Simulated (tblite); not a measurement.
C₈H₇Si (doublet state).
Cartesian coordinates in Å at the GFN2-xTB level; atoms count from 1:
```xyz
16
C8H7Si angstrom
C      3.9812   -1.1902    0.3632
C      3.1341   -0.4821   -0.1295
Si     1.8559    0.6067   -0.8179
C      0.1063    0.3433   -0.3127
C     -0.2287   -0.6008    0.6707
C     -1.5370   -0.7823    1.0611
C     -2.5524   -0.0288    0.4866
C     -2.2397    0.9120   -0.4848
C     -0.9324    1.0978   -0.8793
H      4.7170   -1.8142    0.7809
H      2.2132    1.4916   -1.9088
H      0.5570   -1.1916    1.1205
H     -1.7755   -1.5148    1.8194
H     -3.5776   -0.1738    0.7930
H     -3.0260    1.5019   -0.9351
H     -0.7029    1.8342   -1.6387
```

Computed geometry: GFN2-xTB, gas phase. This method treats the open shell by occupation alone, without spin polarisation.

Take the most abundant isotopes and a rigid rotor. The values belong to one conformer with, in the numbering `[CH:1]#[C:2][SiH:3][c:4]1[cH:5][cH:6][cH:7][cH:8][cH:9]1`, C2–Si3–C4–C5 5°.

Question: What are A, B and C (MHz)?

Answer: Ia = 137.36, Ib = 631.03, Ic = 768.06 u·Å²; 505379 MHz·u·Å²/I gives A = 3679, B = 800.9, C = 658.0 MHz.

Question: What kind of rotor is it?

Answer: A near-prolate asymmetric top: κ = (2 × 800.9 − 3679 − 658.0)/(3679 − 658.0) = -0.91.

Question: Is it planar, by Δ = Ic − Ia − Ib?

Answer: Not planar: Δ = Ic − Ia − Ib = -0.33 u·Å². For a rigid frame Δ = −2 Σ m c², so Σ m c² = 0.17 u·Å² lies off the ab plane: 0.03 from hydrogen and 0.14 from heavier atoms. The atom farthest from that plane is 0.10 Å away.

Question: Give the other two planar moments, Paa and Pbb, and the rms extents of the mass along the axes.

Answer: Paa = Σ m a² = (Ib + Ic − Ia)/2 = 630.86 and Pbb = Σ m b² = (Ia + Ic − Ib)/2 = 137.19 u·Å². With the mass M = 131.03 u, the rms extents √(P/M) along a, b and c are 2.19, 1.02, 0.04 Å.

For this open shell read J as N, the rotation without spin; fine and hyperfine splittings come on top. Its GFN2-xTB frequencies are all real (lowest 27 cm⁻¹). No vibrational averaging or centrifugal distortion is included, and the geometry carries the error of its method.

Hardware: Arm Neoverse V1, one thread, shared host with 32 logical CPUs at a one-minute load of 14. Cost: 0.72 s. These figures are those of the optimisation.
